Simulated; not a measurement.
Question: The table gives one normalised radial function P(r) = r R(r) (large component) of At35+ in [Kr] 4d10 4f4 (r in bohr). Calculated with a radial shooting solver on a logarithmic mesh with Libxc functionals: Dirac Kohn-Sham, exchange-only LDA, spin-unpolarised, spherical densities, finite nucleus; open shells fill j = l - 1/2 first; Fermi nuclear charge, rms radius 5.5391 fm.

r	P
0.0008493	0.0001
0.001227	0.0002
0.001759	0.0004
0.002521	0.0009
0.003642	0.0020
0.005221	0.0048
0.007483	0.0115
0.01081	0.0278
0.0155	0.0651
0.02221	0.1465
0.03209	0.3135
0.046	0.5931
0.06593	0.9516
0.09526	1.1631
0.1365	0.7799
0.1957	-0.3913
0.2828	-1.6501
0.4053	-1.7448
0.5809	-0.8452
0.8394	-0.1565
1.203	-0.0085

Which n and l does it have? It may be an empty orbital.

Answer: n = 4, l = 2: the number of nodes gives n - l - 1 = 1, the rise at small r points to l (for j = l - 1/2 the large component starts outside the nucleus as r^gamma with gamma = sqrt(l^2 - (Z/c)^2) = 1.90 and the r^(l+1) term takes over further out; the orbital of l - 1 with the same j starts with the same power, but with a larger coefficient, and does not steepen), and the extent must fit the shell. The curve is that of 4d3/2; the two j differ most near the nucleus, where j = l - 1/2 has the larger amplitude, and in heavy atoms j = l - 1/2 is also the more compact. 4d3/2: eigenvalue -1696.8 eV, 1 radial node at r = 0.177 bohr, <r> = 0.365 bohr, 90 % of the charge inside 0.536 bohr.

The calculation behind this took 0.11 s of wall time on one thread (processor not recorded).
